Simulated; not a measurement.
Energy difference R1 + R2 → P1, each structure at its B3LYP-D3(BJ)/def2-TZVP stationary point, reached from a drawn start (curvature not checked).
R1, H2O (SMILES O) (charge 0, multiplicity 1):
```xyz
3

O      0.00000     0.00000     0.38961
H      0.00000     0.76499    -0.19486
H      0.00000    -0.76499    -0.19486
```
P1, H8O2Sn2 (SMILES O.[SnH3][O][SnH3]) (charge 0, multiplicity 1):
```xyz
12

O      0.21473     0.17680    -0.14997
Sn    -1.56168    -0.22671     0.65681
H     -1.52933    -1.83427     1.21932
H     -2.71638     0.08156    -0.55802
H     -1.70695     0.88954     1.95823
Sn     1.75004     1.18034     0.58938
H      1.25829     2.81118     0.76409
H      2.97889     0.98396    -0.57815
H      2.15203     0.48119     2.10035
O     -0.34755    -1.87300    -1.85967
H      0.11729    -1.13451    -1.42017
H     -0.60919    -1.53638    -2.72209
```
R2, H6OSn2 (SMILES [SnH3][O][SnH3]) (charge 0, multiplicity 1):
```xyz
9

O      0.36646    -0.75582     0.00000
Sn    -1.60077    -0.82312     0.00000
H     -1.97410    -2.48895     0.00000
H     -2.16018    -0.02762    -1.41289
H     -2.16018    -0.02762     1.41289
Sn     1.63737     0.74747     0.00000
H      0.73678     2.20973     0.00000
H      2.57721     0.58297    -1.41945
H      2.57721     0.58297     1.41945
```

P less R. No zero-point or thermal terms; no spin–orbit coupling. One arrangement of each flexible species, with no search for the lowest. No counterpoise correction.

Frozen-core correlation throughout.

Run with an electronic-structure code (Gaussian basis) for Hartree–Fock, density functionals and correlated methods. All values are computed, each at the level named. Elements past Kr take the def2 small-core potentials, without spin–orbit coupling.

### Question
What is the computed reaction energy (PBE/def2-TZVPPD)?

### Answer
-275 meV

### Question
Predict the reaction energy from B3LYP/def2-TZVPPD.

### Answer
-227 meV

### Question
What reaction energy does SCS-MP2/def2-TZVPPD give?

### Answer
-273 meV

The program is an electronic-structure code.
